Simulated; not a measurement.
Species: As. Configuration: [Ar] 3d9 4s2 4p3 5p1 (not the ground configuration).

All-electron calculation, scalar-relativistic Kohn-Sham, LDA (Slater exchange, Perdew-Wang correlation), spin-polarised, spherical densities, finite nucleus; open shells are filled with parallel spins first; Fermi nuclear charge, rms radius 4.0968 fm. Program: a radial shooting solver on a logarithmic mesh with Libxc functionals.

Energy parts (eV):
total: -61389.895
kinetic: 62551.517
electron-nucleus: -147563.476
Hartree: 25793.798
exchange-correlation: -2171.733

Orbitals (lengths in bohr, moments of r in powers of bohr):
orbital  occ.  eigenvalue (eV)       <r^4>
1s up       1        -11717.67  0.00002009
1s down     1        -11717.46  0.00002009
2s up       1        -1505.113    0.004096
2s down     1        -1504.040    0.004090
2p up       3        -1323.573    0.002985
2p down     3        -1322.665    0.002980
3s up       1        -207.7164      0.2651
3s down     1        -206.0288      0.2652
3p up       3        -151.4096      0.3272
3p down     3        -149.7106      0.3268
3d up       5         -58.4678      0.6284
3d down     4         -56.6597      0.6197
4s up       1         -23.3137       20.70
4s down     1         -20.6951       21.85
4p up       3         -12.3252       48.39
4p down     0          -9.8718       58.38
5p up       1          -1.4004        6728
5p down     0          -0.8852       11800

The highest occupied level is 5p up at -1.400 eV. The configuration is held as typed, so some empty levels lie below it. The spin density at the nucleus is -0.811 e/bohr^3 (1s -0.331, 2s -1.075, 3s 0.672, 4s -0.077). Spin moment in Bohr magnetons: 5. The electron density at the nucleus is 3.584e+04 e/bohr^3 (large components only). The density falls to 0.001 e/bohr^3 at r = 4.10 bohr. Summed over all electrons, <r^2> = 98.17 bohr^2, which gives a Langevin (diamagnetic) susceptibility term of -77.7 x 10^-6 cm^3/mol.

Cost: the calculation behind this took 0.22 s of wall time on one thread (processor not recorded).
